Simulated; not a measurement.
Ionisation ladder of chromium, from Cr to Cr8+. Each ion is in the ground configuration listed by NIST, and IE = E(next ion) - E(this ion). Calculated with a radial shooting solver on a logarithmic mesh with Libxc functionals: non-relativistic Kohn-Sham, r2SCAN, spin-polarised, spherical densities, point nucleus; open shells are filled with parallel spins first; meta-GGA in the generalised Kohn-Sham scheme.

| species | configuration | E (hartree) | IE, Delta-SCF (eV) | -e(HOMO) (eV) | HOMO | IE, NIST (eV) | kind | error (eV) |
|---|---|---|---|---|---|---|---|---|
| Cr | [Ar] 3d5 4s1 | -1044.44161 | 7.214 | 3.968 | 3d up | 6.767 | exp. | +0.447 |
| Cr+ | [Ar] 3d5 | -1044.17652 | 17.491 | 11.070 | 3d up | 16.486 | exp. | +1.005 |
| Cr2+ | [Ar] 3d4 | -1043.53374 | 32.395 | 24.465 | 3d up | 30.96 | exp. | +1.436 |
| Cr3+ | [Ar] 3d3 | -1042.34324 | 49.845 | 40.745 | 3d up | 49.16 | semi-emp. | +0.685 |
| Cr4+ | [Ar] 3d2 | -1040.51146 | 69.349 | 59.285 | 3d up | 69.46 | semi-emp. | -0.111 |
| Cr5+ | [Ar] 3d1 | -1037.96295 | 90.572 | 79.698 | 3d up | 90.635 | exp. | -0.063 |
| Cr6+ | [Ar] | -1034.63450 | 161.14 | 149.51 | 3p | 160.3 | semi-emp. | +0.8 |
| Cr7+ | [Ne] 3s2 3p5 | -1028.71279 | 184.62 | 172.83 | 3p down | 184.8 | semi-emp. | -0.1 |
| Cr8+ | [Ne] 3s2 3p4 | -1021.92795 | 208.18 | 196.45 | 3p down | 209.5 | semi-emp. | -1.3 |

Reference values: NIST Atomic Spectra Database (exp. = measured, semi-emp. = semi-empirical, theory = theoretical value adopted there). The ionisation energy per charge of the ion left behind rises most, in proportion, at Cr6+ ([Ar]), from 15.095 to 23.020 eV. Against the entries that are not theoretical the mean signed error is +2.0 % and the largest +6.6 %. Open shells are spherical and high-spin; term and fine-structure splittings are not resolved.

Cost: 10 timed runs behind this needed 0.12 to 5.1 s of wall time each (median 0.15 s), on one thread (processor not recorded).
